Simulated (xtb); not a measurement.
xtb input (GFN2-xTB):

```bash
xtb mol.xyz --gfn 2 --ohess tight --chrg 0 --uhf 1
```
mol.xyz:
```
14

C      0.07303528     1.43859548     0.11010096
C     -0.19519624    -0.06403875     0.19016537
C     -1.59114393    -0.39703907    -0.47655676
O      0.80900356    -0.77654867    -0.50146699
C      2.03060030    -0.95322453     0.27353958
H      0.95062978     1.65862543     0.63058058
H     -0.74541522     2.05016971     0.55842210
H      0.24960656     1.76356583    -0.96636201
H     -0.29237942    -0.39290613     1.24168739
H     -1.55168028    -0.14334448    -1.55336166
H     -1.77878450    -1.41182910    -0.47206324
H     -2.39087642     0.15130668    -0.03106264
H      2.69281310    -1.57135367    -0.33409271
H      1.78538775    -1.38283170     1.22083397
```

End of the output:

```
   ------------------------------------------------------------------------

         :::::::::::::::::::::::::::::::::::::::::::::::::::::
         ::                  THERMODYNAMIC                  ::
         :::::::::::::::::::::::::::::::::::::::::::::::::::::
         :: total free energy         -17.046310921203 Eh   ::
         ::.................................................::
         :: total energy              -17.135958666309 Eh   ::
         :: zero point energy           0.119499058994 Eh   ::
         :: G(RRHO) w/o ZPVE           -0.029851313888 Eh   ::
         :: G(RRHO) contrib.            0.089647745106 Eh   ::
Note: The following floating-point exceptions are signalling: IEEE_UNDERFLOW_FLAG IEEE_DENORMAL
normal termination of xtb
         :::::::::::::::::::::::::::::::::::::::::::::::::::::

optimized geometry written to: xtbopt.xyz

           -------------------------------------------------
          | TOTAL ENERGY              -17.135958666309 Eh   |
          | TOTAL ENTHALPY            -17.008456437735 Eh   |
          | TOTAL FREE ENERGY         -17.046310921203 Eh   |
          | GRADIENT NORM               0.000109662976 Eh/α |
          | HOMO-LUMO GAP               8.555101959587 eV   |
           -------------------------------------------------

------------------------------------------------------------------------
------------------------------------------------------------------------
 total:
 SCF:
 ANC optimizer:
 analytical hessian:
```
